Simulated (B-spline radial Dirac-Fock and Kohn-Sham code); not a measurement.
## Fl: non-radiative channels of the N2 vacancy

System: the Fl atom, 1s2 2s2 2p6 3s2 3p6 3d10 4s2 4p6 4d10 4f14 5s2 5p6 5d10 5f14 6s2 6p6 6d10 7s2 7p2 (predicted ground configuration).

Model: one-electron (LDA, Dirac) transition rates at Dirac-Fock energies. Program: a B-spline atomic structure program. Kinetic energies are configuration averages from the vacuum level; the two-hole energies are estimated from single-hole states.

```
transition  kinetic energy (eV)  width (meV)  share (%)
   N2-N3O2                36.29          452        1.3
   N2-N4N6                61.57         8690       24.1
   N2-N4N7                95.50        15100       41.9
   N2-N5N6                190.7         1990        5.5
   N2-N5N7                232.3          420        1.2
   N2-N4O1                318.3          682        1.9
   N2-N4O2                437.4          618        1.7
   N2-N5O2                569.1          518        1.4
   N2-N4O3                679.8          459        1.3
   N2-N6N7                751.6          265        0.7
   N2-N6O2               1095.3          461        1.3
   N2-N4O6               1101.7          343        1.0
   N2-N4O7               1109.2          639        1.8
   N2-N7O2               1133.2          680        1.9
   N2-N6O5               1547.8          217        0.6
   N2-N7O4               1551.1          425        1.2
```

Coster-Kronig rates are the weakest part of this model and often come out 1.5 to 2.5 times too large. Super-Coster-Kronig decay this fast strains the one-particle picture, and such widths tend to come out too large. The listed channels hold 89 % of the non-radiative rate. Summed by principal shells, of 36.1 eV in all: NNN 73.6 %, NNO 20.6 %, NNP 2.8 %, NOO 2.2 %, NOP 0.5 %.

Values without a named source are computed, but for edge energies of neutral atoms, which are taken from tables.
